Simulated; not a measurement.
Species: Fr+. Configuration: [Rn]. Method: scalar-relativistic Kohn-Sham, SCAN, spin-unpolarised, spherical densities, finite nucleus; meta-GGA in the generalised Kohn-Sham scheme; Fermi nuclear charge, rms radius 5.6951 fm; computed with a radial shooting solver on a logarithmic mesh with Libxc functionals. Some entries of the table are withheld. Estimate them.

| orbital | occ. | eigenvalue (hartree) | r(max) (bohr) | <r> (bohr) |
|---|---|---|---|---|
| 1s | 2 | -3727.449 | 0.008953 | 0.01480 |
| 2s | 2 | -683.3027 | 0.05249 | 0.06219 |
| 2p | 6 | -577.6924 | 0.04426 | 0.05718 |
| 3s | 2 | -169.2449 | (1) | 0.1603 |
| 3p | 6 | -139.3359 | 0.1495 | 0.1634 |
| 3d | 10 | -111.0196 | 0.1223 | 0.1485 |
| 4s | 2 | -41.37326 | 0.3316 | 0.3500 |
| 4p | 6 | -31.54256 | 0.3516 | 0.3747 |
| 4d | 10 | (2) | 0.3560 | 0.3912 |
| 4f | 14 | (3) | 0.3147 | 0.3972 |
| 5s | 2 | -8.46702 | 0.7046 | 0.7514 |
| 5p | 6 | -5.57152 | 0.7830 | 0.8476 |
| 5d | 10 | -2.34782 | 0.9038 | 1.034 |
| 6s | 2 | -1.26479 | 1.580 | 1.775 |
| 6p | 6 | -0.65556 | 1.928 | 2.226 |

Answer. 
(1) 3s r(max) (bohr): 0.1481
(2) 4d eigenvalue (hartree): -20.83265
(3) 4f eigenvalue (hartree): -9.25219

Cost: the run behind this needed 0.15 s of wall time on one thread of Arm Neoverse V2. The host was shared, so the time is rough.
